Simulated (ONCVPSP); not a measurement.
# Pseudopotential generation for iron (Fe): ONCV, LDA (Perdew-Zunger), scalar-relativistic.

ONCVPSP 4.0.1 was run on this input:

```
# ATOM AND REFERENCE CONFIGURATION
# atsym  z   nc   nv     iexc    psfile
  Fe 26.00    3    5        3      upf
#
#   n    l    f
    1    0    2.00
    2    0    2.00
    2    1    6.00
    3    0    2.00
    3    1    6.00
    3    2    6.00
    4    0    1.50
    4    1    0.50
#
# PSEUDOPOTENTIAL AND OPTIMIZATION
# lmax
    2
#
#   l,   rc,      ep,       ncon, nbas, qcut
    0    1.55    0.00    4    7    9.80
    1    1.40    0.00    4    7   12.40
    2    1.65    0.00    4    8    8.40
#
# LOCAL POTENTIAL
# lloc, lpopt,  rc(5),   dvloc0
    4    4    1.30    3.00
#
# VANDERBILT-KLEINMAN-BYLANDER PROJECTORs
# l, nproj, debl
    0    2    2.60
    1    2    0.50
    2    2    1.20
#
# MODEL CORE CHARGE
# icmod, fcfact, rcfact
    0    0.00    0.00
#
# LOG DERIVATIVE ANALYSIS
# epsh1, epsh2, depsh
   -5.00    5.00    0.04
#
# OUTPUT GRID
# rlmax, drl
    6.00    0.01
#
# TEST CONFIGURATIONS
# ncnf
    4
# nvcnf
#   n    l    f
    5
    3    0    2.00
    3    1    6.00
    3    2    6.00
    4    0    2.00
    4    1    0.00
#
    5
    3    0    2.00
    3    1    6.00
    3    2    6.00
    4    0    1.00
    4    1    0.00
#
    5
    3    0    2.00
    3    1    6.00
    3    2    6.00
    4    0    0.00
    4    1    0.00
#
    5
    3    0    2.00
    3    1    6.00
    3    2    5.00
    4    0    0.00
    4    1    0.00
#
```

Command:

```bash
oncvpsp.x < Fe.dat > Fe.out
```

Resulting log (shortened: citation, most of the input echo, consistency checks and plot data are left out):

```
ONCVPSP  (Optimized Norm-Conservinng Vanderbilt PSeudopotential)
scalar-relativistic version 4.0.1

#   n    l    f        energy (Ha)
    1    0    2.00    -2.5666437E+02
    2    0    2.00    -3.0088876E+01
    2    1    6.00    -2.5682725E+01
    3    0    2.00    -3.4694997E+00
    3    1    6.00    -2.2353347E+00
    3    2    6.00    -3.1682656E-01
    4    0    1.50    -2.2271957E-01
    4    1    0.50    -6.9226623E-02

Reference configufation results
  iterations    33
  all-electron total energy (Ha)   -1.27010982D+03

Begin loop to  construct optimized pseudo wave functions
and semi-local pseudopoentials for all angular momenta

Calculating optimized projector #   1

 for l=   0

    Fraction of norm inside rc  0.977366
    Optimizing pswf for qcut=   9.81 a_B^-1,  ecut=  48.10 Ha
    Residual kinetic energy error=  3.57D-08 Ha

    Energy error per electron        Cutoff
         Ha          eV             Ha
         0.01000     0.27211        9.46
         0.00100     0.02721       23.81
         0.00010     0.00272       31.13
         0.00001     0.00027       36.82

Calculating optimized projector #   2

 for l=   0

    Fraction of norm inside rc  0.073463
    Optimizing pswf for qcut=   9.81 a_B^-1,  ecut=  48.10 Ha
    Residual kinetic energy error=  2.77D-08 Ha

    Energy error per electron        Cutoff
         Ha          eV             Ha
         0.01000     0.27211        7.01
         0.00100     0.02721       20.68
         0.00010     0.00272       30.04
         0.00001     0.00027       36.74

Calculating optimized projector #   1

 for l=   1

    Fraction of norm inside rc  0.924029
    Optimizing pswf for qcut=  12.41 a_B^-1,  ecut=  77.00 Ha
    Residual kinetic energy error=  1.63D-08 Ha

    Energy error per electron        Cutoff
         Ha          eV             Ha
         0.01000     0.27211       26.88
         0.00100     0.02721       34.84
         0.00010     0.00272       41.45
         0.00001     0.00027       47.11

Calculating optimized projector #   2

 for l=   1

    Fraction of norm inside rc  0.018247
    Optimizing pswf for qcut=  12.41 a_B^-1,  ecut=  77.00 Ha
    Residual kinetic energy error=  3.66D-10 Ha

    Energy error per electron        Cutoff
         Ha          eV             Ha
         0.01000     0.27211       15.41
         0.00100     0.02721       24.43
         0.00010     0.00272       32.63
         0.00001     0.00027       39.70

   Wellstate for l =  2  n =  4
     eigenvalue =   0.8832
     asymptotic potential =   1.3832
     half-point radius =  3.0100

Calculating optimized projector #   1

 for l=   2

    Fraction of norm inside rc  0.824948
    Optimizing pswf for qcut=   8.40 a_B^-1,  ecut=  35.29 Ha
    Residual kinetic energy error=  1.36D-04 Ha

    Energy error per electron        Cutoff
         Ha          eV             Ha
         0.01000     0.27211       27.04
         0.00100     0.02721       31.57
         0.00010     0.00272       38.90
         0.00001     0.00027       88.32

Calculating optimized projector #   2

 for l=   2

    Fraction of norm inside rc  0.151982
    Optimizing pswf for qcut=   8.40 a_B^-1,  ecut=  35.29 Ha
    Residual kinetic energy error=  3.33D-04 Ha

    Energy error per electron        Cutoff
         Ha          eV             Ha
         0.01000     0.27211       27.56
         0.00100     0.02721       33.03
         0.00010     0.00272       47.78
         0.00001     0.00027      102.64

Construct Vanderbilt / Kleinmman-Bylander projectors

B matrix Hermiticity error, ll=   0
   1   2    3.0811E-04

  Orthonormal projector coefficients  3.8227E+00 -3.0369E+00

B matrix Hermiticity error, ll=   1
   1   2    1.2438E-04

  Orthonormal projector coefficients -6.9680E+00 -1.5849E+00

B matrix Hermiticity error, ll=   2
   1   2    1.3125E-04

  Orthonormal projector coefficients -9.8453E+00 -2.8953E+00

Pseudoatom total energy -120.603779

Diagnostic tests using Vanderbilt-Kleinman-Bylander pseudopotentials
  1 or more projectors used as specified by nproj input data

   l    rcore       rmatch      e in        delta e   norm test  slope test

   0   1.5544696   1.6016667  -3.4694997   0.0000084   1.0001917   1.0001703
   0   1.5544696   1.6016667  -0.2227196   0.0000026   1.0000251   1.0000183

   1   1.4041599   1.4467932  -2.2353347  -0.0000044   1.0001713   1.0001751
   1   1.4041599   1.4467932  -0.0692266   0.0000028   1.0000523   1.0000473

   2   1.6502967   1.7004033  -0.3168266  -0.0000016   1.0000995   1.0001085
   2   1.6502967   1.7004033   0.8831735   0.0000104   1.0001766   1.0001766

 Testing for bound ghosts
   n   l    E NL Schr. Eq   E Basis Diag.   E Cutoff

   1   0       -3.469491       -3.469490     78.97
   2   0       -0.222717       -0.161462     78.97

   2   1       -2.235339       -2.235325    113.49
   3   1       -0.069224        0.147444    113.49

   3   2       -0.316828       -0.315635    126.62

 Testing for highly-localized positive-energy ghosts
       l    <radius>/rc     E Basis Diag.   E Cutoff

Test configuration 0

   n   l     f        eae           eps        diff
   1   0  2.0000 -256.66436762
   2   0  2.0000  -30.08887566
   2   1  6.0000  -25.68272545
   3   0  2.0000   -3.46949970   -3.46949130    8.41D-06
   3   1  6.0000   -2.23533469   -2.23533909   -4.41D-06
   3   2  6.0000   -0.31682656   -0.31682818   -1.63D-06
   4   0  1.5000   -0.22271957   -0.22271696    2.61D-06
   4   1  0.5000   -0.06922662   -0.06922378    2.84D-06

    Total energies and differences
      AE_ref= -1.27010982D+03  AE_tst= -1.27010982D+03  dif=  0.00D+00
      PS_ref= -1.20603779D+02  PS_tst= -1.20603779D+02  dif=  2.46D-10
      PSP excitation error= -2.46D-10

Test configuration 1

   n   l     f        eae           eps        diff
   1   0  2.0000 -256.63121303
   2   0  2.0000  -30.05737953
   2   1  6.0000  -25.65113689
   3   0  2.0000   -3.43648110   -3.43616833    3.13D-04
   3   1  6.0000   -2.20226127   -2.20208855    1.73D-04
   3   2  6.0000   -0.28482437   -0.28462011    2.04D-04
   4   0  2.0000   -0.20171030   -0.20174114   -3.08D-05

    Total energies and differences
      AE_ref= -1.27010982D+03  AE_tst= -1.27018536D+03  dif= -7.55D-02
      PS_ref= -1.20603779D+02  PS_tst= -1.20679333D+02  dif= -7.56D-02
      PSP excitation error=  1.21D-05

Test configuration 2

   n   l     f        eae           eps        diff
   1   0  2.0000 -256.94970593
   2   0  2.0000  -30.36898859
   2   1  6.0000  -25.96334547
   3   0  2.0000   -3.75271627   -3.75332428   -6.08D-04
   3   1  6.0000   -2.51883960   -2.51920652   -3.67D-04
   3   2  6.0000   -0.59796951   -0.59852406   -5.55D-04
   4   0  1.0000   -0.46429260   -0.46417248    1.20D-04

    Total energies and differences
      AE_ref= -1.27010982D+03  AE_tst= -1.26985532D+03  dif=  2.55D-01
      PS_ref= -1.20603779D+02  PS_tst= -1.20349291D+02  dif=  2.54D-01
      PSP excitation error=  1.60D-05

Test configuration 3

   n   l     f        eae           eps        diff
   1   0  2.0000 -257.31997791
   2   0  2.0000  -30.72862613
   2   1  6.0000  -26.32390461
   3   0  2.0000   -4.11774178   -4.12012891   -2.39D-03
   3   1  6.0000   -2.88399541   -2.88548768   -1.49D-03
   3   2  6.0000   -0.95667083   -0.95847993   -1.81D-03

    Total energies and differences
      AE_ref= -1.27010982D+03  AE_tst= -1.26924924D+03  dif=  8.61D-01
      PS_ref= -1.20603779D+02  PS_tst= -1.19743414D+02  dif=  8.60D-01
      PSP excitation error=  2.16D-04

Test configuration 4

psatom: WARNING lschvkbb convergence error n,l,iter=   3   1   3
ea(ii),et,emin,emax -6.922378E-02 -7.614616E-02 -7.614616E-02 -7.614616E-02
run_config: WARNING for fully non-local PS atom, stg. 1
 WARNING no output for configuration 5
```

The run took about 3.7 s on one core of a shared server CPU.
